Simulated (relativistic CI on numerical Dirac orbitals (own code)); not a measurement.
Radial Dirac CI calculation of Md⁶⁺: levels, rates and radial parameters.

Command:

```sh
python run_levels.py task.json out
```

Input:

```
atom Md  Z=101  charge=6  electrons=95
nucleus A=258  rms_radius_fm=5.8921
hamiltonian dirac-coulomb  breit=on  qed=on  c_scale=1
orbitals kli  potential=per-configuration
slater_scale 1
correlation none
mixing on
configurations
  [Rn] 5f9
  [Xe] 4f14 5d10 5f11 6s2 6p4
  [Xe] 4f14 5d10 5f10 6s2 6p5
  [Rn] 5f8 6d
  [Xe] 4f14 5d10 5f11 6p6
  [Xe] 4f14 5d10 5f10 6s 6p6
  [Rn] 5f7 7s2
  [Xe] 4f14 5d10 5f9 6s 6p6 7s
end
```

Hardware: one thread of Neoverse-V2, on a shared host. Rates were computed among at most 60 levels.

(1) How large is the problem, and how long does it take?

Results:

(1) 5481 determinants at the lowest M give 5481 levels; 76 SCF iterations in all; about 6.6 s of CPU and 0.18 GiB at the peak.
